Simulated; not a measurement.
Tuning the range parameter of LC-ωPBE so that −HOMO meets the ionisation energy; basis def2-SVP. System: AlCl2(NCO) (AlCNCl₂O). The state is a singlet with charge 0. Geometry: PBE-D4/def2-SVP. The ionised state is a doublet.

Geometry of the singlet:

```xyz
6

Al    0.3765    1.0696    0.0743
Cl    1.2770    1.7352    1.8399
Cl    0.1655    2.3642   -1.5540
N    -0.2079   -0.5910   -0.0421
C    -0.6102   -1.7338   -0.1207
O    -1.0009   -2.8442   -0.1974
```

| ω (1/bohr) | HOMO (eV) | LUMO (eV) | vertical IE (eV) | HOMO + IE (eV) |
| --- | --- | --- | --- | --- |
| 0.15 | -9.54 | -0.17 | 10.68 | 1.14 |
| 0.2 | -10.09 | 0.18 | 10.92 | 0.84 |
| 0.3 | -10.97 | 0.61 | 11.36 | 0.39 |

(1) Estimate the row for 0.1 bohr⁻¹.

(2) Where does the tuning condition hold?

## Answers

(1) 
| ω (1/bohr) | HOMO (eV) | LUMO (eV) | vertical IE (eV) | HOMO + IE (eV) |
| --- | --- | --- | --- | --- |
| 0.1 | -8.91 | -0.66 | 10.48 | 1.57 |

(2) Not within the range that was run.

Time and hardware: 8 timed runs behind this (inputs of 6 atoms) took 1.8 to 7 s of wall time each (median 4 s), on 4 threads of Intel Xeon at 2.5 GHz. The hosts were shared with other jobs. The program was a development build.
